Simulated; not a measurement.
The numbers below are computed, except where a source is named.
Kinetic energies: the exact non-interacting value of the Kohn-Sham orbitals and orbital-free approximations, as 100 (|E| - |E exact|)/|E exact|, negative where the magnitude is too small. Species: C2+ [He] 2s2; Mg2+ [Ne]; Se4+ [Ar] 3d10 4s2. Code: a radial shooting solver on a logarithmic mesh with Libxc functionals. Model: non-relativistic Kohn-Sham, r2SCAN, spin-polarised, spherical densities, point nucleus; meta-GGA in the generalised Kohn-Sham scheme. Every spin shell is full or empty, so the densities are truly spherical. Functionals are evaluated on that one density, not self-consistently.

functional	C2+	Mg2+	Se4+
exact (hartree)	36.4055	198.899	2396.30
Thomas-Fermi	-10.37	-7.86	-6.01
von Weizsacker	-9.16	-33.34	-52.57
TF + vW	+80.47	+58.79	+41.42
LC94	-0.28	+0.15	+0.01
APBEK	-0.26	+0.28	+0.10
Perdew 92	-0.26	-0.44	-0.73
Thakkar	-0.08	+0.04	-0.48
Ernzerhof	+1.74	+0.40	-0.38

Cost: 3 timed runs behind this needed 0.09 to 0.19 s of wall time each, on one thread (processor not recorded).
